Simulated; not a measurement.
A structure relaxed at PBE-D4/def2-SVP, charge 0, singlet:

```xyz
10

Si    2.323   -1.080   -0.017
Si    0.462   -0.325    2.259
Si   -1.151    1.503    1.376
Si   -1.977    1.155   -1.170
C    -1.608   -0.594   -0.740
C    -0.509   -1.330   -0.901
C     1.525    0.380    0.914
C     0.762   -0.895   -1.196
C     0.291    0.872    0.396
C    -0.118    0.315   -0.920
```

(1) Give its formula.

(2) Summarise the bond lengths by kind (pairs closer than 1.2 times the sum of covalent radii, bridged metal pairs left out).

Answers

(1) Si₄C₆.

(2) 7 × C–Si 1.84 to 2.22 Å; 7 × C–C 1.33 to 1.75 Å; 1 × Si–Si 2.59 Å.

The restricted singlet is unstable towards broken spin symmetry in Hartree–Fock (as tested in another run); at PBE-D4/def2-SVP this wasn't settled. Another isomer (singlet) lies 2.29 eV lower at PBE0-D4/def2-TZVP; other spin states weren't run for this one.

The PBE-D4/def2-SVP relaxation behind this (10 atoms in its input) took 48 s of wall time on 4 threads of Arm Neoverse V2. The command was `dft run in.yaml --threads 4 --pin off --events-out ev --progress --plain --max-ram 4787MiB`. The host was shared, and the program was a development build.
